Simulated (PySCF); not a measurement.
3,4-difluoro-2H-oxete (C3H2F2O), SMILES FC1=C(F)OC1.

The structure is a stationary point at PBE-D3(BJ)/def2-SVP.

All values below come from PBE-D3(BJ)/def2-SVP in PySCF 2.14.0.

Harmonic, unscaled wavenumbers; measured fundamentals usually lie a few per cent lower.

```
mode  ν (cm⁻¹)  IR (km/mol)  moving atoms (share of kinetic energy)
----  --------  -----------  --------------------------------------
1          237          7.0                  C 63 %, H 21 %, F 17 %
2          275          1.8                          F 82 %, C 13 %
3          293          2.5          O 32 %, C 31 %, F 21 %, H 15 %
4          479          6.6           F 38 %, C 35 %, O 18 %, H 9 %
5          555          8.0                          C 81 %, O 11 %
6          694          4.8                  C 36 %, F 33 %, O 28 %
7          757          9.0                  F 58 %, O 20 %, C 19 %
8          882         44.1                          C 55 %, O 36 %
9          965          0.4                          H 69 %, C 31 %
10        1054          0.8                                  H 87 %
11        1073         79.1                  C 45 %, H 34 %, O 19 %
12        1167         21.1                          C 59 %, H 34 %
13        1283        162.8                  C 53 %, H 20 %, O 20 %
14        1377        237.1                          C 75 %, F 16 %
15        1421         15.8                          H 82 %, C 16 %
16        1834         76.2                                  C 94 %
17        3005         19.5                                  H 95 %
18        3078          8.5                          H 90 %, C 10 %
```
